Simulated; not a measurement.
Program: an electronic-structure code.

input.yaml

```yaml
crystal:
  periodic: [false, false, false]
  atoms:
    - { symbol: Zn, position_ang: [0.0, 0.0, 0.0] }
    - { symbol: O, position_ang: [0.0, 0.0, 2.14] }
    - { symbol: H, position_ang: [-0.9095, -0.2814, 2.4771] }
    - { symbol: Cl, position_ang: [0.0, 0.0, -2.24] }
    - { symbol: H, position_ang: [1.7115, 0.4692, 0.5897] }
    - { symbol: H, position_ang: [1.3241, 0.363, 1.5381] }
basis:
  gaussian: { orbitals: def2-TZVP }
hamiltonian:
  xc: b3lyp
  dispersion: d4
neb:
  order_check: false
  images: 9
  f_tol: 0.05
  max_iterations: 8
  final_atoms:
    - { symbol: Zn, position_ang: [0.0, 0.0, 0.0] }
    - { symbol: O, position_ang: [0.0, 0.0, 2.14] }
    - { symbol: H, position_ang: [-0.9095, -0.2814, 2.4771] }
    - { symbol: Cl, position_ang: [0.0, 0.0, -2.24] }
    - { symbol: H, position_ang: [1.7115, 0.4692, 0.5897] }
    - { symbol: H, position_ang: [1.3241, 0.363, 1.5381] }
  initial_path: idpp
  optimiser: bfgs
```

Command:

```bash
$ dft run input.yaml --threads 4 --pin off --max-ram 5120MiB --backend cpu --events-out ev --progress --plain --runs-dir out
```

What happens when this is run?

The input was rejected before any iteration.

```
Error: YAML parse error: error: line 28 column 14: unknown variant `bfgs`, expected one of quadratic_models, fire, lbfgs
  --> <input>:28:14
   |
26 |     - { symbol: H, position_ang: [1.3241, 0.363, 1.5381] }
27 |   initial_path: idpp
28 |   optimiser: bfgs
   |              ^ unknown variant `bfgs`, expected one of quadratic_models, fire, lbfgs
```

Run time: the B3LYP-D4/def2-TZVP path search behind this (6 atoms in its input) lasted 0.02 s of wall time on 4 threads of Arm Neoverse V1. The host was shared, and the program was a development build.
